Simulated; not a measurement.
Species: Lu2+. Configuration: [Kr] 4d10 4f14 5s1 5p6 6s1 6p1 (not the ground configuration).

All-electron calculation, scalar-relativistic Kohn-Sham, AM05, spin-polarised, spherical densities, point nucleus; open shells are filled with parallel spins first (spin-orbit coupling, left out, can overturn this in heavy ions). Program: a radial shooting solver on a logarithmic mesh with Libxc functionals.

Energy parts (hartree):
| part | energy |
|---|---|
| total | -14551.6484 |
| kinetic | 15899.2738 |
| electron-nucleus | -35805.9232 |
| Hartree | 5645.8295 |
| exchange-correlation | -290.8285 |

Orbitals (lengths in bohr, moments of r in powers of bohr; r(90%) holds 90 % of the orbital's charge):
orbital  occ.  eigenvalue (hartree)  r(90%)
1s up       1             -2323.358  0.0351
1s down     1             -2323.351  0.0351
2s up       1             -396.3357   0.127
2s down     1             -396.3318   0.127
2p up       3             -348.8630   0.119
2p down     3             -348.8590   0.119
3s up       1             -90.52792   0.312
3s down     1             -90.52441   0.312
3p up       3             -76.28597   0.318
3p down     3             -76.28237   0.318
3d up       5             -59.18094   0.299
3d down     5             -59.17732   0.299
4s up       1             -18.76784   0.688
4s down     1             -18.76186   0.687
4p up       3             -14.09630   0.740
4p down     3             -14.08924   0.740
4d up       5              -8.00606   0.825
4d down     5              -7.99615   0.823
4f up       7              -1.31369    1.21
4f down     7              -1.29487    1.20
5s up       1              -3.19110    1.66
5s down     0              -3.14847    1.66
5p up       3              -2.07084    1.96
5p down     3              -2.02949    1.96
5d up       0              -0.80983    3.05
5d down     0              -0.76034    2.98
6s up       1              -0.77423    4.09
6s down     0              -0.70333    4.17
6p up       1              -0.54934    4.92
7s up       0              -0.29614    8.20

The highest occupied level is 6p up at -14.948 eV. The configuration is held as typed, so some empty levels lie below it. Summed over all electrons, <r^2> = 51.97 bohr^2, which gives a Langevin (diamagnetic) susceptibility term of -41.2 x 10^-6 cm^3/mol. Spin moment in Bohr magnetons: 3.

Time and hardware: the calculation behind this took 0.39 s (wall time) on one thread of Intel Xeon Platinum 8375C. The host was shared with other jobs, which can slow a run.
